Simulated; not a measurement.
Reactions of `P[SiH]1CN1`.

Program: an electronic-structure code. Geometries: PBE0-D4/def2-TZVP. ΔE: electronic, gas phase. CCSD(T)/CBS is the MP2 limit (def2-TZVPP, def2-QZVPP) plus CCSD(T) − MP2 in def2-TZVPP, frozen cores. This one scheme is used for every species, atoms too. DFT in def2-TZVPP. B3LYP here is the variant with VWN-RPA as its local correlation; programs differ in this. Open shells (•) are unrestricted, without spin–orbit coupling. Spin–orbit coupling would lower the free atoms: a little for C, Si. Bonds to Se are less sure, by a few kJ/mol each and by 10 to 20 or more in all where they break to atoms, as the def2 sets lack core-valence functions. Scalar relativity is left out up to krypton. Each species was taken in one conformer, which may not be the lowest.

| reaction | B2PLYP (kJ/mol) | MP2/CBS(def2) (kJ/mol) | B3LYP-D4 (kJ/mol) | HF/CBS(def2) (kJ/mol) |
| --- | --- | --- | --- | --- |
| `P[SiH]1CN1` + `[SeH][SiH2][SeH]` → `P[Se][SiH2][SeH]` + `C1N[SiH2]1` | 6 | 2 | 4 | 2 |
| `P[SiH]1CN1` → C• + 6 H• + N• + P• + Si• | 3220 | 3272 | 3277 | 2236 |
| `P[SiH]1CN1` + H₂S → `S[SiH]1CN1` + PH₃ | -44 | -45 | -42 | -51 |
| `P[SiH]1CN1` + `BN` → `BN[SiH]1CN1` + PH₃ | -33 | -33 | -31 | -52 |
| `P[SiH]1CN1` + `NCS` → `NCSP` + `C1N[SiH2]1` | -4 | -6 | -7 | -2 |
| `P[SiH]1CN1` + HCl → `Cl[SiH]1CN1` + PH₃ | -81 | -79 | -78 | -96 |
| `P[SiH]1CN1` + `SC=[Se]` → `PSC=[Se]` + `C1N[SiH2]1` | 17 | 14 | 16 | 16 |
| `P[SiH]1CN1` + `CCN[SiH3]` → `CCN([SiH3])P` + `C1N[SiH2]1` | 38 | 33 | 34 | 32 |
| `P[SiH]1CN1` + `O[SiH2]F` → `F[SiH2]OP` + `C1N[SiH2]1` | 35 | 44 | 35 | 12 |
| `P[SiH]1CN1` + `PBS` → `PBSP` + `C1N[SiH2]1` | 20 | 19 | 20 | 17 |

Problem. Give the CCSD(T)/CBS values in the same order. (An estimate is asked.)

Solution. Computed: 6, 3257, -42, -32, -1, -76, 18, 36, 41, 22 kJ/mol.

Largest T1 diagnostic: 0.017, for `SC=[Se]`.

Wall-clock times of runs on species here (2 to 15 atoms): PBE0-D4/def2-TZVPP single point (21 runs), 0.2 to 19 s each on 2 to 4 threads, plus one NVIDIA H100 GPU for one of the runs; PBE0-D4/def2-TZVP vibrational analysis (19 runs), 1.5 s to 7.7 min each on 2 to 4 threads. They ran on various AMD EPYC, Arm Neoverse and Intel Xeon processors (where recorded). Some hosts and some GPUs were shared, and the program was a development build.
